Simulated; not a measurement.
`S[SiH2][CH2][GaH2]`. Charge 0, multiplicity 1.

```xyz
11

S    -0.775    0.156    2.891
Si   -0.243   -0.616    0.964
C    -0.013    0.685   -0.341
Ga    0.293   -0.053   -2.144
H     0.362    0.856    3.045
H    -1.380   -1.515    0.634
H     0.995   -1.436    1.070
H     0.847    1.302   -0.061
H    -0.908    1.314   -0.357
H     1.757   -0.359   -2.621
H    -0.935   -0.334   -3.080
```

(1) List the harmonic frequencies (cm⁻¹, unscaled) at PBE0-D4/def2-TZVP. (Best estimate.)

(2) Is this a minimum?

(3) Give the ideal-gas thermochemistry at 298.15 K and 1 bar (rigid rotor, harmonic oscillator; point group C1, symmetry number 1).

(4) And at 400, 500, 600, 800 and 1000 K?

## Answers

(1) The calculation gave: 40, 79, 95, 150, 196, 420, 459, 499, 542, 585, 618, 727, 759, 775, 818, 864, 935, 980, 989, 1383, 1968, 1970, 2208, 2223, 2708, 3057, 3125.

(2) Yes, all 27 modes are real.

(3) Zero-point energy 174.5 kJ/mol; H(298) − E = 198.6 kJ/mol; entropy 384.1 J/(mol·K), of which translation 171.3, rotation 117.6, vibration 95.2; G(298) − E = 84.1 kJ/mol. Modes under 100 cm⁻¹ are hindered rotations or soft bends, so the harmonic entropy is rough.

(4) 
```csv
T (K),H − E (kJ/mol),S (J/mol/K),G − E (kJ/mol)
400,212.5,423.7,43.0
500,227.9,458.2,-1.2
600,244.9,489.1,-48.6
800,282.2,542.7,-151.9
1000,322.9,588.0,-265.1
```

Wall times of runs on this molecule (11 atoms): PBE0-D4/def2-TZVP relaxation, 20 s; PBE0-D4/def2-TZVP vibrational analysis, 67 s. They ran on 4 threads of AMD EPYC 9R45. The hosts were shared, so the times are rough. The program was a development build.
